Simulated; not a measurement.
`CC(N)BF` + `C#C[SeH]` → `C#C[Se]BF` + `CCN`  (ligand exchange at a B–C bond)

Computed with an electronic-structure code on PBE0-D4/def2-TZVP structures; ΔE is electronic, products minus reactants. CBS: MP2 limit from def2 TZ/QZ plus the TZ coupled-cluster correction, frozen cores. DFT in def2-TZVPP. B3LYP here is the variant with VWN-RPA as its local correlation; programs differ in this. For Se outer-core shells are correlated without core-valence functions, which leaves a few kJ/mol of doubt a bond. Scalar relativity is left out up to krypton. One conformer a species, not always the lowest.

```
             level  ΔE (kJ/mol)  difference from CCSD(T)/CBS
         r2SCAN-D4        -73.8                         -2.5
           PBE0-D4        -71.6                         -0.3
            r2SCAN        -74.1                         -2.8
             B3LYP        -71.0                          0.3
SCS-MP2/def2-TZVPP        -73.1                         -1.8
   CCSD/def2-TZVPP        -68.8                          2.5
CCSD(T)/def2-TZVPP        -71.0                          0.3
    MP2/def2-QZVPP        -75.2                         -3.9
SCS-MP2/def2-QZVPP        -72.9                         -1.6
    CCSD/CBS(def2)        -69.1                          2.2
       CCSD(T)/CBS        -71.3                            0
```

Largest T1 diagnostic among the species: 0.013.

In def2-TZVPP, CCSD(T) changes the Hartree–Fock value by −4.6 kJ/mol (the triples alone add −2.2 kJ/mol) and MP2 changes it by −8.8 kJ/mol.

CCSD(T)/CBS has its own doubt, a few kJ/mol and more with outer-core shells, so smaller differences from it don't rank the levels.

Wall-clock times of runs on species here (5 to 12 atoms): PBE0-D4/def2-TZVPP single point (4 runs), 1.2 to 3.9 s each; MP2/def2-QZVPP single point (4 runs), 8 to 27 s each; PBE0-D4/def2-TZVP relaxation (4 runs), 7.5 to 41 s each; CCSD(T)/def2-TZVPP single point (4 runs), 15 s to 2.6 min each. They ran on 2 to 4 threads of various AMD EPYC, Arm Neoverse and Intel Xeon processors (where recorded). Some hosts were shared, so the times are rough. The program was a development build.
